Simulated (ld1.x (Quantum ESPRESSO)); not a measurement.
**Th (Z = 90): TM pseudisation with LDA (PZ), scalar-relativistic reference atom.**

```
Element                 : thorium (Th)
Generator               : ld1.x (Quantum ESPRESSO) 7.5
Type                    : norm-conserving Troullier–Martins (Kleinman–Bylander form)
Functional              : LDA (PZ)
Relativity              : scalar-relativistic
Frozen core             : [Xe] 4f14 5d10
Valence charge          : 12
Reference configuration : 5f0 6s2 6p6 6d2 7s2 7p0
Partial waves           : 6s (bound): rc 1.80 bohr; 6p (bound): rc 2.40 bohr; 5f (bound, empty): rc 1.90 bohr; 6d (bound): rc 3.15 bohr
Local potential         : the d channel
Core correction         : Bessel-smoothed model core inside 1.00 bohr
```

Occupied shells without a wave of their own: 7s. They enter only through the test configuration that unscreens the potential, and ld1.x also counts them in the model core charge.

- Cutoffs needed: 40 Ry and 80 Ry (the cutoffs (Ry, on a coarse ladder) from which the occupation-weighted sum of valence levels, in a spherical-Bessel basis at the reference potential, stays within 10 and 1 mRy of its value at 400 Ry) The cutoffs count occupied waves only; the empty 5f level needs 70 Ry at the loose tolerance.
- Ghost test: no extra level below or beside the all-electron valence levels (s, p, f, d tested) (spherical-Bessel basis up to 400 Ry, 20 bohr box)
- Largest excitation error: -6329 meV (all-electron minus pseudo) for 5f0 6s2 6p6 6d1 7s0 7p0, out of 7 test configurations

The potential misses its own reference levels by up to 1.2 eV, so it is not fit for use. ld1.x takes every shell without a wave as core, so the model core holds the 7s electrons as well and exchange and correlation see them twice. This cancels in the reference configuration, but the file is broken for other ones, and its errors say nothing about a proper core correction.

The calculation behind this took 2.6 s (wall time) on one thread (processor not recorded).
